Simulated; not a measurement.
B2FH3O (`BOBF`). Total charge 0; spin multiplicity 1.

Cartesian coordinates in Å:
```
B 0.322 1.188 -0.022
O 0.263 -0.010 0.623
B -0.277 -1.148 0.102
F -0.257 -2.226 0.857
H -0.123 1.292 -1.131
H 0.826 2.101 0.561
H -0.756 -1.197 -0.991
```

Problem. What are the harmonic wavenumbers in cm⁻¹ at PBE0-D4/def2-TZVP (finite differences of forces, unscaled)? (Estimate.)

Solution. Computed: 104, 258, 261, 508, 929, 978, 1066, 1096, 1114, 1241, 1362, 1427, 2570, 2655, 2675.

Problem. Is this a minimum?

Solution. Yes, all 15 modes are real.

Problem. Give the ideal-gas thermochemistry at 298.15 K and 1 bar (rigid rotor, harmonic oscillator; point group Cs, symmetry number 1).

Solution. Zero-point energy 109.1 kJ/mol; H(298) − E = 124.5 kJ/mol; entropy 290.2 J/(mol·K), of which translation 159.8, rotation 97.5, vibration 32.8; G(298) − E = 38.0 kJ/mol.

Problem. And at 400, 500, 600, 800 and 1000 K?

Solution. 
```
T (K)  H − E (kJ/mol)  S (J/mol/K)  G − E (kJ/mol)
  400           132.3        312.6             7.3
  500           141.2        332.3           -25.0
  600           151.1        350.3           -59.1
  800           173.3        382.2          -132.5
 1000           197.8        409.5          -211.7
```

Wall times of runs on this molecule (7 atoms): PBE0-D4/def2-TZVP relaxation, 13 s; PBE0-D4/def2-TZVP vibrational analysis, 52 s. They ran on 2 threads of Arm Neoverse V1. The hosts were shared, so the times are rough. The program was a development build.
